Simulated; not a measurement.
Reactions of C2H5BSe (`C=CB[SeH]`).

Computed with an electronic-structure code on PBE0-D4/def2-TZVP structures; ΔE is electronic, products minus reactants. CCSD(T)/CBS adds triple-zeta CCSD(T) − MP2 to the extrapolated MP2 energy (def2 sets, frozen cores). This one scheme is used for every species. Double bonds are as drawn, so ΔE can hold a change between cis and trans. DFT in def2-TZVPP. For Se outer-core shells are correlated without core-valence functions, which leaves a few kJ/mol of doubt a bond. Scalar relativity is left out up to krypton. Each species was taken in one conformer, which may not be the lowest.

```json
{"reaction": "`C=CB[SeH]` + `[SiH3][SiH2][SiH]1[CH2][AlH]1` → `C=CB[SiH2][SiH3]` + `[SeH][SiH]1[CH2][AlH]1`", "CCSD(T)/CBS(def2) (kJ/mol)": "?"}
{"reaction": "`C=CB[SeH]` + HCl → `ClB[SeH]` + `C=C`", "CCSD(T)/CBS(def2) (kJ/mol)": "-57"}
{"reaction": "`C=CB[SeH]` → `CBC=[Se]`", "CCSD(T)/CBS(def2) (kJ/mol)": "90"}
{"reaction": "`C=CB[SeH]` + H₂ → `B[SeH]` + `C=C`", "CCSD(T)/CBS(def2) (kJ/mol)": "4"}
{"reaction": "`C=CB[SeH]` + `C=NC` → `C/N=C/[SeH]` + `BC=C`", "CCSD(T)/CBS(def2) (kJ/mol)": "?"}
{"reaction": "`C=CB[SeH]` + `NB(Cl)CO` → `NB([SeH])CO` + `C=CBCl`", "CCSD(T)/CBS(def2) (kJ/mol)": "21"}
{"reaction": "`C=CB[SeH]` + `C=COCCC` → `CCB[SeH]` + `C=CCOC=C`", "CCSD(T)/CBS(def2) (kJ/mol)": "23"}
{"reaction": "`C=CB[SeH]` + HCl → `C=CBCl` + H₂Se", "CCSD(T)/CBS(def2) (kJ/mol)": "?"}
{"reaction": "`C=CB[SeH]` → `B[Se]C=C`", "CCSD(T)/CBS(def2) (kJ/mol)": "54"}
{"reaction": "`C=CB[SeH]` + `C=C[SiH2]O` → `O[SiH2]/C=C/[SeH]` + `BC=C`", "CCSD(T)/CBS(def2) (kJ/mol)": "125"}
```

Q: Fill in the missing values. (Estimate.)

A: the program gave: `C=CB[SeH]` + `[SiH3][SiH2][SiH]1[CH2][AlH]1` → `C=CB[SiH2][SiH3]` + `[SeH][SiH]1[CH2][AlH]1`: +53.6 kJ/mol; `C=CB[SeH]` + `C=NC` → `C/N=C/[SeH]` + `BC=C`: +121.2 kJ/mol; `C=CB[SeH]` + HCl → `C=CBCl` + H₂Se: -8.3 kJ/mol.

Largest T1 diagnostic: 0.018, for `CBC=[Se]`.

Wall times of runs on species here (2 to 16 atoms): PBE0-D4/def2-TZVPP single point (23 runs), 0.05 to 7 s each on 2 to 4 threads, plus one NVIDIA H100 GPU for one of the runs; CCSD(T)/def2-TZVPP single point (23 runs), 0.1 s to 16 min each on 2 to 4 threads, plus one NVIDIA H100 GPU for 2 of the runs. They ran on various AMD EPYC, Arm Neoverse and Intel Xeon processors (where recorded). Some hosts and some GPUs were shared, so the times are rough. The program was a development build.
